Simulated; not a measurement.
The numbers below are computed, except where a source is named.
All-electron atom: Hs+ in [Rn] 5f14 6d5 7s2 (the NIST ground configuration). Level of theory: Dirac Kohn-Sham, PBE, spin-unpolarised, spherical densities, finite nucleus; open shells are shared between the two j in proportion to 2j + 1; Fermi nuclear charge, rms radius 5.97 fm (estimated from 0.836 A^(1/3) + 0.57 fm) (a radial shooting solver on a logarithmic mesh with Libxc functionals).

Unscreened Slater integrals over Kohn-Sham orbitals (cm^-1). Large and small components are both included.

\begin{tabular}{lr}
integral & value \\ \hline
F0(6d5/2,6d5/2) & 98432 \\
F2(6d5/2,6d5/2) & 51684 \\
F4(6d5/2,6d5/2) & 34258 \\
F0(6d5/2,6d3/2) & 101840 \\
F2(6d5/2,6d3/2) & 53374 \\
G2(6d5/2,6d3/2) & 53123 \\
G4(6d5/2,6d3/2) & 35281 \\
F0(6d5/2,7s1/2) & 83804 \\
G2(6d5/2,7s1/2) & 32519 \\
F0(6d5/2,5f7/2) & 124700 \\
F2(6d5/2,5f7/2) & 35241 \\
F4(6d5/2,5f7/2) & 17251 \\
G1(6d5/2,5f7/2) & 12851 \\
G3(6d5/2,5f7/2) & 11086 \\
G5(6d5/2,5f7/2) & 8796.1 \\
F0(6d3/2,6d3/2) & 105670 \\
F2(6d3/2,6d3/2) & 55687 \\
F0(6d3/2,7s1/2) & 85587 \\
G2(6d3/2,7s1/2) & 29432 \\
F0(6d3/2,5f7/2) & 132620 \\
F2(6d3/2,5f7/2) & 40307 \\
G3(6d3/2,5f7/2) & 13776 \\
G5(6d3/2,5f7/2) & 10829 \\
F0(7s1/2,7s1/2) & 75844 \\
F0(7s1/2,5f7/2) & 96611 \\
G3(7s1/2,5f7/2) & 4337.3 \\
F0(5f7/2,5f7/2) & 244050 \\
F2(5f7/2,5f7/2) & 123500 \\
F4(5f7/2,5f7/2) & 81873 \\
F6(5f7/2,5f7/2) & 60645 \\
\end{tabular}

Cost: the calculation behind this needed 0.18 s (wall time) on one thread (processor not recorded).
